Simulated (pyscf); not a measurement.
# `[O]=[Hf]([F])[F]`, singlet

Gas-phase minimum from PySCF at ωB97X-D3(BJ)/def2-SVP, one conformer. 

SMILES: [O]=[Hf]([F])[F]
```xyz
4

O      0.1622     0.2930     0.8633
Hf    -1.2757    -0.5559     0.3223
F     -0.8148    -2.1609    -0.6635
F     -2.5563     0.6743    -0.4540
```

Bond lengths (Å): O1–Hf2 1.755, Hf2–F3 1.939, Hf2–F4 1.938. Bond angles (°): O1–Hf2–F3 111.2, O1–Hf2–F4 111.0, F3–Hf2–F4 118.6.

Properties at ωB97X-D3(BJ)/def2-SVP:

Harmonic wavenumbers, unscaled: 101, 175, 233, 646, 650, 961 cm⁻¹
Zero-point energy: 4.0 kcal/mol
Rotational symmetry number: 1
Entropy of this conformer at 298 K and 1 atm, rigid rotor and harmonic oscillator, modes under 100 cm⁻¹ raised to 100: 320.6 J/(mol K)
Dipole moment: 5.08 D

Single-point totals, which compare only within one level:

```csv
level,total energy (hartree)
ωB97X-D3(BJ)/def2-TZVP,-323.27909
PBE/def2-TZVP,-323.00485
r²SCAN/def2-TZVP,-323.14946
B3LYP-D3(BJ)/def2-TZVP,-323.25966
PBE0-D3(BJ)/def2-TZVP,-322.95428
M06-2X/def2-TZVP,-323.03938
ωB97M-D3(BJ)/def2-TZVP,-323.24954
```

Elements past Kr carry the def2 core potentials, without spin-orbit coupling.
